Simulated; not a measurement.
Computed with an electronic-structure code on PBE0-D4/def2-TZVP structures; ΔE is electronic, products minus reactants. CCSD(T)/CBS is the MP2 limit (def2-TZVPP, def2-QZVPP) plus CCSD(T) − MP2 in def2-TZVPP, frozen cores. For Ge outer-core shells are correlated without core-valence functions, which leaves a few kJ/mol of doubt a bond. Scalar relativity is left out up to krypton. Each species was taken in one conformer, which may not be the lowest.

Reaction (redistribution): `N#[C][Ge]([F])([F])[F]` + `N[SiH](F)CCl` → `N#[C][Ge]([F])([F])[Cl]` + `N[SiH](F)CF`

`N#[C][Ge]([F])([F])[F]`:

Cartesian coordinates in Å:
```
N 2.154 0.020 -1.298
C 1.169 0.011 -0.704
Ge -0.450 -0.004 0.271
F -1.018 -1.591 0.452
F -1.635 0.902 -0.534
F -0.220 0.662 1.813
```

`N[SiH](F)CCl`:

```xyz
10

N     0.014    0.888    1.363
Si    0.408    0.542   -0.243
F     1.986    0.390   -0.505
C    -0.288   -1.121   -0.749
Cl   -2.071   -1.073   -0.763
H     0.020    0.206    2.102
H    -0.072    1.828    1.707
H    -0.061    1.653   -1.095
H     0.044   -1.398   -1.750
H     0.019   -1.916   -0.066
```

`N#[C][Ge]([F])([F])[Cl]`:

```xyz
6

N    -1.918   -1.250   -1.093
C    -1.029   -0.698   -0.616
Ge    0.414    0.231    0.195
F     1.256    1.081   -1.017
F     1.496   -0.912    0.842
Cl   -0.220    1.549    1.688
```

`N[SiH](F)CF`:

Z-matrix (Å, degrees):
```
Si
F 1 1.605
C 1 1.885 2 107.5
N 1 1.691 2 114.6 3 -118.4
H 1 1.481 2 105.3 3 120.2
F 3 1.397 1 109.5 2 -84.0
H 3 1.095 1 112.3 2 35.9
H 3 1.095 1 111.0 2 157.0
H 4 1.006 1 122.9 2 -71.7
H 4 1.007 1 120.0 2 81.9
```

```csv
species,CCSD(T)/CBS(def2) energy (Eh)
`N#[C][Ge]([F])([F])[F]`,-2468.33469
`N[SiH](F)CCl`,-944.52518
`N#[C][Ge]([F])([F])[Cl]`,-2828.32527
`N[SiH](F)CF`,-584.52271
```

Problem. Work out ΔE.

Solution. ΔE = (-2828.32527) + (-584.52271) − (-2468.33469) − (-944.52518) = 0.01189 Eh = +31.2 kJ/mol.

Largest T1 diagnostic among the species: 0.013.

In def2-TZVPP, CCSD(T) changes the Hartree–Fock value by +7.3 kJ/mol (the triples alone add +0.8 kJ/mol) and MP2 changes it by +13.2 kJ/mol.

Wall-clock times of runs on species here (6 to 10 atoms): PBE0-D4/def2-TZVPP single point (4 runs), 1.3 to 3 s each; MP2/def2-QZVPP single point (4 runs), 9 to 20 s each; PBE0-D4/def2-TZVP relaxation (4 runs), 12 to 74 s each; CCSD(T)/def2-TZVPP single point (4 runs), 29 s to 2.6 min each; PBE0-D4/def2-TZVP vibrational analysis (3 runs), 44 s to 2.3 min each. They ran on 4 threads of various Arm Neoverse and Intel Xeon processors (where recorded). Some hosts were shared, and the program was a development build.
